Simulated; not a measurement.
`[NH2][Al]([OH])[CH2][SiH3]` + HBr → `[NH2][Al]([OH])[Br]` + `C[SiH3]`  (ligand exchange at the Al–C bond)

Computed with an electronic-structure code on PBE0-D4/def2-TZVP structures; ΔE is electronic, products minus reactants. CCSD(T)/CBS adds triple-zeta CCSD(T) − MP2 to the extrapolated MP2 energy (def2 sets, frozen cores). This one scheme is used for every species. DFT in def2-TZVPP. HSE06 is defined as in plane-wave codes. For Br outer-core shells are correlated without core-valence functions, which leaves a few kJ/mol of doubt a bond. Scalar relativity is left out up to krypton. Each species was taken in one conformer, which may not be the lowest.

```
             level  ΔE (kcal/mol)  difference from CCSD(T)/CBS
         revPBE-D4          -33.5                          2.1
           BLYP-D4          -33.9                          1.7
         r2SCAN-D4          -35.8                         -0.2
           PBE0-D4          -35.0                          0.6
          BHLYP-D4          -37.1                         -1.5
           ωB97X-V          -35.5                          0.1
           ωB97M-V          -35.1                          0.5
          PBE-QIDH          -36.5                         -0.9
            revPBE          -34.9                          0.7
           r2SCANh          -36.5                         -0.9
             HSE06          -35.7                         -0.1
RPA@PBE/def2-TZVPP          -33.6                          2.0
       HF/def2-SVP          -39.8                         -4.2
     CCSD/def2-SVP          -35.3                          0.3
   CCSD/def2-TZVPP          -35.7                         -0.1
    MP2/def2-QZVPP          -36.3                         -0.7
       CCSD(T)/CBS          -35.6                            0
```

Largest T1 diagnostic among the species: 0.011.

At CCSD(T), def2-SVP lies +0.9 kcal/mol from the extrapolated value and def2-TZVPP +0.6 kcal/mol. From PBE to PBE0 (25 % exact exchange), in def2-TZVPP and without D4, ΔE moves by −1.5 kcal/mol.

CCSD(T)/CBS has its own doubt, a few kJ/mol and more with outer-core shells, so smaller differences from it don't rank the levels.

Wall-clock times of runs on species here (2 to 13 atoms): revPBE-D4/def2-TZVPP single point (4 runs), 0.59 to 2.6 s each; PBE0-D4/def2-TZVPP single point (4 runs), 0.5 to 4 s each; r2SCAN-D4/def2-TZVPP single point (4 runs), 1.1 to 6 s each; B97M-V/def2-TZVPP single point (4 runs), 1.4 to 11 s each; PBE0-D4/def2-TZVP relaxation (4 runs), 2.5 to 36 s each; PBE0-D4/def2-TZVP vibrational analysis (4 runs), 3.5 s to 3.4 min each. They ran on 2 to 4 threads of various AMD EPYC and Arm Neoverse processors (where recorded). Some hosts were shared with other jobs. The program was a development build.
